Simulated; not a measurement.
A set of 12 reactions (ligand exchange), with CCSD(T)/CBS values in kJ/mol:

```csv
reaction,ΔE
`O[SiH](Cl)[SiH2]F` + `N[SiH](O)Cl` → `O[Si@@H](Cl)N[Si@@H](O)Cl` + `F[SiH3]`,-99.6
`B/C=C(\F)[SiH3]` + `CC(C)N` → `BNC(C)C` + `C=C(F)[SiH3]`,-129.0
`BC(O)(F)Cl` + `CCN` → `BNCC` + `OC(F)Cl`,-186.7
`NBO` + `CC(=N)S` → `CC(=N)SBO` + NH₃,47.2
`F[Si](F)(F)BCl` + HI → `F[Si](F)(F)I` + `BCl`,-96.3
`[F][GeH2][CH2][GeH3]` + `BNC=C` → `B[N]([GeH3])C=C` + `[CH3][GeH2][F]`,-9.5
`C#[C][Al]([CH3])[CH3]` + HCl → `[CH3][Al]([CH3])[Cl]` + `C#C`,-108.8
`C#[C][Al]([CH3])[CH3]` + H–F → `C#[C][Al]([CH3])[F]` + CH₄,-195.1
`C=[C]([AlH2])SC` + `C=C=N` → `C=C=[N][AlH2]` + `C=CSC`,-107.3
`B[CH2][GeH2][NH2]` + H–F → `[NH2][GeH2][F]` + `BC`,-64.2
`BO[SiH2][GeH2][F]` + CH₃SH → `BO[SiH2]SC` + `[F][GeH3]`,-62.2
`C[SiH](O)O[SiH3]` + `[OH][MgH]` → `[MgH][O][SiH3]` + `C[SiH](O)O`,-17.8
```

Calculated with an electronic-structure code (gas phase, PBE0-D4/def2-TZVP geometries, no zero-point term in ΔE). CCSD(T)/CBS adds triple-zeta CCSD(T) − MP2 to the extrapolated MP2 energy (def2 sets, frozen cores). This one scheme is used for every species. Functionals use def2-TZVPP. B3LYP here is the variant with VWN-RPA as its local correlation; programs differ in this. def2 core potentials past Kr. For Ge, I, Mg outer-core shells are correlated without core-valence functions, which leaves a few kJ/mol of doubt a bond. Scalar relativity is left out up to krypton. Each species was taken in one conformer, which may not be the lowest. Close contacts that the SMILES don't draw, and that count in the energies: O···B 1.81 Å in `BC(O)(F)Cl`.

**Question.** Give the mean, mean absolute and largest difference (level minus CCSD(T)/CBS, kJ/mol) for: PBE-D4, r2SCAN-D4, B3LYP-D4, ωB97M-V, B2PLYP, PBE, r2SCAN, HF/def2-TZVPP, SCS-MP2/def2-TZVPP, CCSD/def2-TZVPP, HF/def2-QZVPP, MP2/def2-QZVPP, SCS-MP2/def2-QZVPP, HF/CBS(def2). (Estimate.)

**Answer.** Computed: 
```
             level  mean  mean absolute  largest
            PBE-D4   5.3            6.4     22.9
         r2SCAN-D4  -0.8            3.4    -12.7
          B3LYP-D4  -0.9            5.0    -15.4
           ωB97M-V  -0.7            2.6    -12.1
            B2PLYP  -2.6            5.2    -18.7
               PBE   5.1            7.2     27.9
            r2SCAN  -0.8            4.2    -14.6
     HF/def2-TZVPP  -8.6           13.7    -44.1
SCS-MP2/def2-TZVPP  -3.3            4.3     -9.8
   CCSD/def2-TZVPP  -0.5            3.6      7.6
     HF/def2-QZVPP  -9.2           14.2    -46.5
    MP2/def2-QZVPP  -3.3            3.7    -11.0
SCS-MP2/def2-QZVPP  -3.8            4.3     -9.7
      HF/CBS(def2)  -9.3           14.3    -46.9
```

The largest T1 diagnostic in the set is 0.015, for `C=C=[N][AlH2]` (customary mark 0.02).

CCSD(T)/CBS is a level of theory with its own doubt, and the functionals carry their triple-zeta basis error, so these figures describe this set and don't rank the functionals.

Wall times of runs on species here (2 to 15 atoms): PBE-D4/def2-TZVPP single point (46 runs), 0.2 to 9.5 s each on 2 to 4 threads, plus one NVIDIA H100 GPU for 3 of the runs; B3LYP-D4/def2-TZVPP single point (46 runs), 0.25 to 11 s each on 2 to 4 threads, plus one NVIDIA H100 GPU for 3 of the runs; B97M-V/def2-TZVPP single point (37 runs), 0.45 to 14 s each on 2 to 4 threads; wB97M-V/def2-TZVPP single point (46 runs), 0.55 to 21 s each on 2 to 4 threads, plus one NVIDIA H100 GPU for 3 of the runs; MP2/def2-QZVPP single point (32 runs), 4.8 to 47 s each on 2 to 4 threads, plus one NVIDIA H100 GPU for 4 of the runs; PBE0-D4/def2-TZVP vibrational analysis (37 runs), 1.2 s to 3.4 min each on 2 to 4 threads. They ran on various AMD EPYC, Arm Neoverse and Intel Xeon processors (where recorded). Some hosts and some GPUs were shared with other jobs. The program was a development build.
